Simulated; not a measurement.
Polarisability of the dubnium ion Db3+, [Rn] 5f14 6d2, at imaginary frequency. Method: scalar-relativistic Kohn-Sham, LDA (Slater exchange, VWN5 correlation), spin-polarised, spherical densities, finite nucleus; open shells are filled with parallel spins first (spin-orbit coupling, left out, can overturn this in heavy ions); Fermi nuclear charge, rms radius 5.96 fm (estimated from 0.836 A^(1/3) + 0.57 fm); computed with a radial shooting solver on a logarithmic mesh with Libxc functionals. Response by self-consistent Sternheimer equations with the Hartree and adiabatic LDA kernel, the relativistic mass of each level held fixed and spin-orbit coupling left out.

w (hartree)  alpha1(iw) (bohr^3)
0.00266                    10.30
0.0143                     10.29
0.0360                     10.24
0.0697                     10.09
0.118                      9.754
0.186                      9.134
0.280                      8.223
0.413                      7.111
0.605                      5.902
0.892                      4.656
1.35                       3.411
2.12                       2.235
3.59                       1.238
6.94                      0.5139
17.5                      0.1199

Static values: alpha1 = 10.30 bohr^3 (1.526 angstrom^3; uncoupled 16.27). C6 = 66.35, triple-dipole C9 = 430.6 atomic units. One-pole (London) frequency 4 C6 / (3 alpha1^2) = 0.834 hartree, against 1.040 for minus the highest occupied eigenvalue.

The calculation behind this took 2.5 s of wall time on one thread (processor not recorded).
